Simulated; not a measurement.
Reactions of H$_{9}$NOSi$_{3}$, SMILES `N[SiH2]O[SiH2][SiH3]`.

Program: an electronic-structure code. Geometries: PBE0-D4/def2-TZVP. ΔE: electronic, gas phase. CBS: MP2 limit from def2 TZ/QZ plus the TZ coupled-cluster correction, frozen cores. This one scheme is used for every species. Functionals use def2-TZVPP. Elements past krypton have def2 core potentials. For Ge, In outer-core shells are correlated without core-valence functions, which leaves a few kJ/mol of doubt a bond. Scalar relativity is left out up to krypton. Each species was taken in one conformer, which may not be the lowest. Close contacts that the SMILES don't draw, and that count in the energies: In···N 2.39 Å in `N[SiH2][NH][InH2]`.

```json
{"reaction": "`N[SiH2]O[SiH2][SiH3]` + `[NH2][GeH2][NH2]` → `N[SiH2][NH][GeH2][NH2]` + `O[SiH2][SiH3]`", "MP2/CBS(def2) (kcal/mol)": "13.0", "ωB97X-V (kcal/mol)": "13.6", "B2PLYP (kcal/mol)": "13.3", "PBE0-D4 (kcal/mol)": "12.9", "CCSD(T)/CBS(def2) (kcal/mol)": "13.1"}
{"reaction": "`N[SiH2]O[SiH2][SiH3]` + `[NH2][InH2]` → `N[SiH2][NH][InH2]` + `O[SiH2][SiH3]`", "MP2/CBS(def2) (kcal/mol)": "6.8", "ωB97X-V (kcal/mol)": "9.4", "B2PLYP (kcal/mol)": "10.2", "PBE0-D4 (kcal/mol)": "8.5", "CCSD(T)/CBS(def2) (kcal/mol)": "7.2"}
{"reaction": "`N[SiH2]O[SiH2][SiH3]` + `[SiH3]SS` → `[SiH3]SS[SiH3]` + `N[SiH2]O[SiH3]`", "MP2/CBS(def2) (kcal/mol)": "-17.9", "ωB97X-V (kcal/mol)": "-13.4", "B2PLYP (kcal/mol)": "-15.2", "PBE0-D4 (kcal/mol)": "-12.3", "CCSD(T)/CBS(def2) (kcal/mol)": "-15.1"}
{"reaction": "`N[SiH2]O[SiH2][SiH3]` + `C[BH][GeH3]` → `C[BH][GeH2][SiH3]` + `N[SiH2]O[SiH3]`", "MP2/CBS(def2) (kcal/mol)": "-7.8", "ωB97X-V (kcal/mol)": "-5.0", "B2PLYP (kcal/mol)": "-7.0", "PBE0-D4 (kcal/mol)": "-4.9", "CCSD(T)/CBS(def2) (kcal/mol)": "-6.6"}
{"reaction": "`N[SiH2]O[SiH2][SiH3]` + `C[SiH](F)S` → `C[Si](F)([SiH3])S` + `N[SiH2]O[SiH3]`", "MP2/CBS(def2) (kcal/mol)": "0.0", "ωB97X-V (kcal/mol)": "0.7", "B2PLYP (kcal/mol)": "-0.1", "PBE0-D4 (kcal/mol)": "0.8", "CCSD(T)/CBS(def2) (kcal/mol)": "0.4"}
{"reaction": "`N[SiH2]O[SiH2][SiH3]` + `C[S][AlH][F]` → `C[S][Al]([F])[SiH3]` + `N[SiH2]O[SiH3]`", "MP2/CBS(def2) (kcal/mol)": "-2.4", "ωB97X-V (kcal/mol)": "-1.9", "B2PLYP (kcal/mol)": "-3.2", "PBE0-D4 (kcal/mol)": "-2.1", "CCSD(T)/CBS(def2) (kcal/mol)": "-2.7"}
{"reaction": "`N[SiH2]O[SiH2][SiH3]` + `B[SiH2]CS` → `B[SiH2]CS[SiH3]` + `N[SiH2]O[SiH3]`", "MP2/CBS(def2) (kcal/mol)": "-15.9", "ωB97X-V (kcal/mol)": "-12.2", "B2PLYP (kcal/mol)": "-13.8", "PBE0-D4 (kcal/mol)": "-11.0", "CCSD(T)/CBS(def2) (kcal/mol)": "-13.5"}
{"reaction": "`N[SiH2]O[SiH2][SiH3]` + `BNC` → `BN(C)[SiH2]N` + `O[SiH2][SiH3]`", "MP2/CBS(def2) (kcal/mol)": "19.5", "ωB97X-V (kcal/mol)": "20.3", "B2PLYP (kcal/mol)": "20.4", "PBE0-D4 (kcal/mol)": "19.7", "CCSD(T)/CBS(def2) (kcal/mol)": "19.8"}
{"reaction": "`N[SiH2]O[SiH2][SiH3]` + `[SiH3]S` → `N[SiH2]S[SiH3]` + `O[SiH2][SiH3]`", "MP2/CBS(def2) (kcal/mol)": "12.9", "ωB97X-V (kcal/mol)": "14.4", "B2PLYP (kcal/mol)": "14.7", "PBE0-D4 (kcal/mol)": "11.8", "CCSD(T)/CBS(def2) (kcal/mol)": "13.9"}
{"reaction": "`N[SiH2]O[SiH2][SiH3]` + `N[Si](O)(F)F` → `N[SiH2]O[Si](N)(F)F` + `O[SiH2][SiH3]`", "MP2/CBS(def2) (kcal/mol)": "0.9", "ωB97X-V (kcal/mol)": "0.8", "B2PLYP (kcal/mol)": "0.6", "PBE0-D4 (kcal/mol)": "0.8", "CCSD(T)/CBS(def2) (kcal/mol)": "0.8"}
```

Largest T1 diagnostic: 0.016, for `[NH2][InH2]`.

Wall times of runs on species here (6 to 14 atoms): PBE0-D4/def2-TZVPP single point (23 runs), 0.85 to 6 s each on 2 to 4 threads, plus one NVIDIA H100 GPU for 3 of the runs; wB97X-V/def2-TZVPP single point (23 runs), 2.5 to 16 s each on 2 to 4 threads, plus one NVIDIA H100 GPU for 3 of the runs; PBE0-D4/def2-TZVP relaxation (23 runs), 4.7 to 66 s each on 2 to 4 threads, plus one NVIDIA H100 GPU for 3 of the runs; CCSD(T)/def2-TZVPP single point (23 runs), 1.7 s to 13 min each on 2 to 4 threads, plus one NVIDIA H100 GPU for 5 of the runs; PBE0-D4/def2-TZVP vibrational analysis (14 runs), 28 s to 4.5 min each on 2 to 4 threads. They ran on various AMD EPYC, Arm Neoverse and Intel Xeon processors (where recorded). Some hosts and some GPUs were shared, and the program was a development build.
